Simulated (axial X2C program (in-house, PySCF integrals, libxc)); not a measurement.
## Spin–orbit effects down a group: molecules with S (ions), r2SCAN0

Computed with an in-house relativistic program for diatomic molecules, spin-free (one-electron X2C) or two-component (2c: spin–orbit coupling with atomic mean-field Coulomb and Gaunt terms, which also bring small scalar terms), in Dyall basis sets with cores contracted in-house; open shells are unrestricted.

Basis sets: Fr dyall-cv3z, H dyall-v3z, K dyall-cv3z, S dyall-av3z.

| molecule | spin-free state | Re (Å) | ωe (cm⁻¹) | De (eV) | 2c state | Re 2c (Å) | ωe 2c (cm⁻¹) | De 2c (eV) |
| --- | --- | --- | --- | --- | --- | --- | --- | --- |
| SH⁺ | M_S = 1, Λ = 0 | 1.364 | 2592.3 | 3.77 | Ω = 1 | 1.364 | 2591.8 | 3.77 |
| KS⁺ | M_S = 1, Λ = 0 | 3.321 | 117.0 | 0.33 | Ω = 1 | 3.321 | 116.9 | 0.33 |
| FrS⁺ | M_S = 1, Λ = 0 | 3.799 | 73.8 | 0.23 | Ω = 1 | 3.793 | 74.4 | 0.23 |

Work out the shifts from the spin-free to the two-component result.



```csv
molecule,2c state,ΔRe (Å),Δωe (cm⁻¹),ΔDe (eV)
SH⁺,Ω = 1,0.000,-0.5,0.00
KS⁺,Ω = 1,0.000,-0.1,0.00
FrS⁺,Ω = 1,-0.006,0.6,0.00
```

Shifts of one unit in the last digit are rounding.

Fragments in 2c: S+ + H, K+ + S, Fr+ + S. Each entry is the lowest single determinant of a limited PBE0 search at one distance. De goes to single-determinant-based atoms at the same level (for ions the charge split of lowest energy) and is withheld (n/a) where an atom does not fit its ground term or J level. Main or longest-lived isotopes. One determinant is a doubtful description, or other states lie close, for SH⁺, KS⁺, FrS⁺; these need not be ground states, and all values refer to the states named. Some open-shell Ω = 0 determinants are out of reach, so the Ω given for SH⁺, KS⁺, FrS⁺ need not be the lowest component. With several unpaired electrons the Ω given is that of one determinant, not necessarily of the lowest component. Some light 2c atoms are not at their ground J level, so De misses part of their lowering (0.04 eV or less). The functionals have no current term, which raises determinants with orbital currents.

Cost: 6 timed runs behind this (inputs of 2 atoms) took 2 to 11 s of wall time each (median 6.7 s), on one thread of Arm Neoverse V2 or Intel Xeon at 2.6 GHz (Ice Lake). The hosts were shared with other jobs.
